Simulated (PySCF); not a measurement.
CH4BrFOSi. Atoms are numbered in the order given.

```xyz
9

C      2.0206    -0.2048    -1.0362
Si     0.1856    -0.1281    -0.7988
O     -0.4963    -1.5339    -1.3583
F     -0.4407     1.1479    -1.6094
Br    -0.3583     0.2080     1.3481
H      2.4524    -1.0319    -0.4398
H      2.4907     0.7453    -0.7161
H      2.2570    -0.3771    -2.1055
H     -1.4443    -1.6534    -1.1718
```

Coordinates come from a PBE-D3(BJ)/def2-SVP optimisation. The values are those of a single conformer.

Calculation: M06-2X/def2-TZVP in PySCF.

Atomic charges (e):

```csv
atom,Mulliken,Löwdin,IAO,meta-Löwdin
C1,-0.57,-0.44,-0.76,-0.62
Si2,0.82,-0.25,1.50,1.38
O3,-0.54,-0.11,-0.80,-0.75
F4,-0.33,-0.02,-0.55,-0.52
Br5,-0.24,0.18,-0.29,-0.29
H6,0.17,0.14,0.17,0.15
H7,0.17,0.14,0.17,0.14
H8,0.17,0.15,0.17,0.14
H9,0.35,0.19,0.38,0.36
```

**Question.** Give the Mayer and Wiberg (Löwdin basis) orders of the bonds. (The exact figures need the calculation; the answer reports its results.)

**Answer.** 
```tsv
bond	Mayer	Wiberg
C1–Si2	1.04	1.22
Si2–O3	1.21	1.67
Si2–F4	1.06	1.64
Si2–Br5	1.12	1.70
C1–H6	0.93	0.89
C1–H7	0.94	0.89
C1–H8	0.93	0.89
O3–H9	0.86	1.00
```
